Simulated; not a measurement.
Start from `CC[BH][SnH3]` and change one atom or group to get `CC[BH][GeH3]`.

PBE0-D4/def2-TZVP geometries, multiplicity 1. Each molecule was computed in one conformer, which needn't be the lowest.

Elements past krypton have def2 core potentials. Scalar relativity is left out up to krypton.

| property | `CC[BH][SnH3]` |
| --- | --- |
| HOMO–LUMO gap (B3LYP/def2-TZVPP) / eV | 5.26 |
| LUMO energy (PBE/def2-TZVPP) / eV | -2.83 |
| HOMO energy (B3LYP/def2-TZVPP) / eV | -7.33 |
| HOMO energy (PBE/def2-TZVPP) / eV | -6.39 |
| HOMO energy (PBE0/def2-TZVPP) / eV | -7.50 |
| LUMO energy (ωB97M-V/def2-TZVPP) / eV | 0.06 |

Problem. Give the same properties after the change, and the shifts. (Estimate.)

Solution. Computed: 
```
                             property  `CC[BH][GeH3]`  shift
HOMO–LUMO gap (B3LYP/def2-TZVPP) / eV            5.61   0.35
    LUMO energy (PBE/def2-TZVPP) / eV           -2.75   0.08
  HOMO energy (B3LYP/def2-TZVPP) / eV           -7.60  -0.27
    HOMO energy (PBE/def2-TZVPP) / eV           -6.61  -0.22
   HOMO energy (PBE0/def2-TZVPP) / eV           -7.78  -0.28
LUMO energy (ωB97M-V/def2-TZVPP) / eV            0.15   0.09
```

With PBE0 the HOMO falls by 0.28 eV and the LUMO rises by 0.08 eV, so the gap widens by about 0.36 eV. PBE moves the HOMO by -0.22 eV and ωB97M-V by -0.32 eV.

B3LYP here is the variant with VWN-RPA as its local correlation; programs differ in this.

Positive LUMOs are unbound, so they and the gaps depend on the basis.

Wall-clock times of runs on species here (13 atoms): PBE0-D4/def2-TZVPP single point (2 runs), 2.4 to 3.5 s each; wB97M-V/def2-TZVPP single point (2 runs), 11 to 14 s each; PBE0-D4/def2-TZVP relaxation (2 runs), 28 to 47 s each. They ran on 4 threads of Arm Neoverse V1 or Arm Neoverse V2. The hosts were shared, so the times are rough. The program was a development build.
